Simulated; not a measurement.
Reactions of H4INSi, SMILES `N[SiH2]I`.

Computed with an electronic-structure code on PBE0-D4/def2-TZVP structures; ΔE is electronic, products minus reactants. CCSD(T)/CBS adds triple-zeta CCSD(T) − MP2 to the extrapolated MP2 energy (def2 sets, frozen cores). DFT in def2-TZVPP. B3LYP here is the variant with VWN-RPA as its local correlation; programs differ in this. Elements past krypton have def2 core potentials. For Ge, I, Se outer-core shells are correlated without core-valence functions, which leaves a few kJ/mol of doubt a bond. Scalar relativity is left out up to krypton. Each species was taken in one conformer, which may not be the lowest.

```tsv
reaction	B3LYP-D4 (kJ/mol)	PBE0-D4 (kJ/mol)	CCSD/CBS(def2) (kJ/mol)	ωB97M-V (kJ/mol)	CCSD(T)/CBS(def2) (kJ/mol)
`N[SiH2]I` + CH₃NH₂ → `CN[SiH2]N` + HI	33	41	36	33	37
`N[SiH2]I` + `[CH3][GeH3]` → `N[SiH2][CH2][GeH3]` + HI	93	96	94	91	93
`N[SiH2]I` + `CCN` → `NCC[SiH2]N` + HI	106	108	107	103	107
`N[SiH2]I` + `C[SeH]` → `N[SiH2]C[SeH]` + HI	91	94	93	89	92
`N[SiH2]I` + `N[SiH](O)Cl` → `N[SiH2]O[SiH](N)Cl` + HI	-35	-20	-29	-31	-28
`N[SiH2]I` + `N[SiH2]S` → `N[SiH2]S[SiH2]N` + HI	15	15	21	14	18
```

Largest T1 diagnostic: 0.011, for `N[SiH2]S[SiH2]N`.

Wall times of runs on species here: PBE0-D4/def2-TZVP vibrational analysis (9 runs), 3.6 s to 2.2 min each. They ran on 2 to 4 threads of AMD EPYC 7B13 or Arm Neoverse V1 (where recorded). Some shared hosts; development build.
